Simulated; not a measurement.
Po VIII, configuration [Xe] 4f14 5d9.

Calculated with a radial shooting solver on a logarithmic mesh with Libxc functionals: scalar-relativistic Kohn-Sham, LDA (Slater exchange, Perdew-Wang correlation), spin-polarised, spherical densities, point nucleus; open shells are filled with parallel spins first (spin-orbit coupling, left out, can overturn this in heavy ions).

Energy parts (Ry):
total: -44337.7211
kinetic: 50486.4184
electron-nucleus: -110488.4758
Hartree: 16440.5279
exchange-correlation: -776.1916

Orbitals (lengths in bohr, moments of r in powers of bohr; <r^-3> diverges for s and p1/2; r(max) is where P^2 peaks):
orbital,occ.,eigenvalue (Ry),<r^-3>,r(max)
1s up,1,-6858.269,-,0.009478
1s down,1,-6858.269,-,0.009478
2s up,1,-1243.463,-,0.05526
2s down,1,-1243.453,-,0.05526
2p up,3,-1061.797,32560,0.04623
2p down,3,-1061.789,32560,0.04623
3s up,1,-306.8897,-,0.1559
3s down,1,-306.8845,-,0.1559
3p up,3,-255.1943,7623,0.1566
3p down,3,-255.1887,7623,0.1566
3d up,5,-204.0785,911.1,0.1275
3d down,5,-204.0709,911.0,0.1275
4s up,1,-76.48972,-,0.3496
4s down,1,-76.47976,-,0.3496
4p up,3,-59.55230,1905,0.3698
4p down,3,-59.54228,1905,0.3698
4d up,5,-40.46275,202.7,0.3749
4d down,5,-40.45111,202.7,0.3749
4f up,7,-19.48996,42.24,0.3339
4f down,7,-19.47624,42.27,0.3339
5s up,1,-19.29288,-,0.7508
5s down,1,-19.24341,-,0.7503
5p up,3,-14.39633,388.5,0.8355
5p down,3,-14.34039,389.3,0.8349
5d up,5,-8.85881,30.92,0.9809
5d down,4,-8.80095,30.91,0.9805
6s up,0,-6.84118,-,1.624
6s down,0,-6.80625,-,1.626
6p up,0,-5.48628,86.20,1.869
6p down,0,-5.46047,85.35,1.874

The highest occupied level is 5d down at -119.74 eV. Spin moment in Bohr magnetons: 1. The density falls to 0.001 e/bohr^3 at r = 2.60 bohr. For comparison, the ionisation energy in NIST's Atomic Spectra Database is 125 eV (theoretical). In exact Kohn-Sham theory the highest level is minus the ionisation energy, but local and semilocal functionals leave it too shallow, through self-interaction and a potential that decays too fast; potentials with the right tail come closer.

The calculation behind this took 0.33 s on one thread (processor not recorded).
